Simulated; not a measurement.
Results of a calculation; reference values are marked as such.
Species: Pu XXXI. Configuration: [Kr] 4d10 4f14 5s2 5p2 (the NIST ground configuration). Level of theory: Dirac Kohn-Sham, LB94 model potential, spin-unpolarised, spherical densities, finite nucleus; open shells fill j = l - 1/2 first; Fermi nuclear charge, rms radius 5.8948 fm (a radial shooting solver on a logarithmic mesh with Libxc functionals).

Radial electron density D(r) = 4 pi r^2 rho(r):

| r (bohr) | D(r) (e/bohr) |
|---|---|
| 0.0006953 | 15.99 |
| 0.0007903 | 18.98 |
| 0.0008982 | 22.47 |
| 0.001029 | 26.79 |
| 0.00117 | 31.49 |
| 0.001329 | 36.87 |
| 0.001523 | 43.38 |
| 0.001731 | 50.30 |
| 0.001967 | 58.01 |
| 0.002254 | 67.03 |
| 0.002562 | 76.25 |
| 0.002935 | 86.67 |
| 0.003336 | 96.87 |
| 0.003791 | 107.2 |
| 0.004343 | 117.8 |
| 0.004936 | 127.2 |
| 0.00561 | 135.3 |
| 0.006428 | 142.1 |
| 0.007306 | 146.2 |
| 0.008303 | 147.9 |
| 0.009513 | 146.9 |
| 0.01081 | 143.7 |
| 0.01229 | 139.0 |
| 0.01408 | 133.7 |
| 0.016 | 130.0 |
| 0.01819 | 129.2 |
| 0.02083 | 132.9 |
| 0.02368 | 141.0 |
| 0.02691 | 152.7 |
| 0.03083 | 166.4 |
| 0.03505 | 177.1 |
| 0.04015 | 182.3 |
| 0.04563 | 179.2 |
| 0.05186 | 169.5 |
| 0.05942 | 156.5 |
| 0.06753 | 147.8 |
| 0.07676 | 147.6 |
| 0.08794 | 157.2 |
| 0.09995 | 169.8 |
| 0.1136 | 176.8 |
| 0.1301 | 169.9 |
| 0.1479 | 150.5 |
| 0.1681 | 127.5 |
| 0.1926 | 111.7 |
| 0.2189 | 111.0 |
| 0.2488 | 118.9 |
| 0.285 | 123.9 |
| 0.324 | 116.3 |
| 0.3682 | 96.45 |
| 0.4218 | 69.87 |
| 0.4794 | 47.41 |
| 0.5493 | 29.86 |
| 0.6243 | 18.53 |
| 0.7096 | 10.57 |
| 0.8129 | 4.931 |
| 0.9239 | 1.924 |
| 1.05 | 0.5731 |
| 1.203 | 0.1121 |
| 1.367 | 0.01665 |
| 1.554 | 0.001648 |

D(r) has 4 maxima, at r = 0.00844, 0.0408, 0.115, 0.283 bohr, and minima at 0.0176, 0.0720, 0.207 bohr, inside which lie 2.10, 10.85, 30.62 electrons.

Time and hardware: the run behind this needed 0.15 s of wall time on one thread (processor not recorded).
